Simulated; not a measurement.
Species: Ac4+. Configuration: [Xe] 4f14 5d10 6p5 5f2 (not the ground configuration).

Method: Dirac Kohn-Sham, PBE, spin-unpolarised, spherical densities, point nucleus; open shells fill j = l - 1/2 first; computed with a radial shooting solver on a logarithmic mesh with Libxc functionals.

Energy parts (eV):
total: -701513.67
kinetic: 846135.93
electron-nucleus: -1796048.35
Hartree: 260631.04
exchange-correlation: -12232.30

Orbitals (lengths in bohr, moments of r in powers of bohr; <r^-3> diverges for s and p1/2; r(max) is where P^2 peaks):
orbital,occ.,eigenvalue (eV),<r^-3>,r(max),<r>,small-component weight
1s1/2,2,-106927.5,-,0.008600,0.01432,1.18e-01
2s1/2,2,-19746.29,-,0.05100,0.05940,2.77e-02
2p1/2,2,-19016.88,-,0.03671,0.04832,2.78e-02
2p3/2,4,-15765.27,31330,0.04527,0.05815,2.38e-02
3s1/2,2,-4948.502,-,0.1438,0.1545,9.44e-03
3p1/2,2,-4618.342,-,0.1334,0.1455,9.39e-03
3p3/2,4,-3875.801,7660,0.1504,0.1632,8.22e-03
3d3/2,4,-3348.534,1358,0.1160,0.1410,8.11e-03
3d5/2,6,-3195.424,1065,0.1206,0.1463,7.81e-03
4s1/2,2,-1255.188,-,0.3208,0.3374,3.37e-03
4p1/2,2,-1108.175,-,0.3172,0.3365,3.27e-03
4p3/2,4,-917.9758,1980,0.3507,0.3723,2.82e-03
4d3/2,4,-682.5046,326.3,0.3393,0.3709,2.61e-03
4d5/2,6,-647.2595,249.3,0.3491,0.3819,2.50e-03
4f5/2,6,-338.6723,59.83,0.3000,0.3760,2.16e-03
4f7/2,8,-329.7956,56.22,0.3043,0.3816,2.11e-03
5s1/2,2,-295.6245,-,0.6749,0.7148,1.04e-03
5p1/2,2,-240.3903,-,0.6978,0.7481,9.44e-04
5p3/2,4,-197.7698,441.3,0.7701,0.8282,7.95e-04
5d3/2,4,-117.4704,58.13,0.8442,0.9444,6.10e-04
5d5/2,6,-111.3027,43.81,0.8688,0.9736,5.78e-04
6s1/2,0,-73.8073,-,1.457,1.575,2.52e-04
6p1/2,2,-57.9688,-,1.595,1.745,2.05e-04
6p3/2,3,-50.5160,76.80,1.771,1.933,1.70e-04
5f5/2,2,-32.7227,4.072,1.215,1.584,2.30e-04
5f7/2,0,-32.1544,3.761,1.239,1.613,2.22e-04
6d3/2,0,-31.0309,7.769,2.239,2.499,1.04e-04
6d5/2,0,-30.2035,5.951,2.301,2.563,1.00e-04

The highest occupied level is 5f5/2 at -32.723 eV. The configuration is held as typed, so some empty levels lie below it. The density falls to 0.001 e/bohr^3 at r = 3.62 bohr.

The run behind this needed 0.2 s on one thread (processor not recorded).
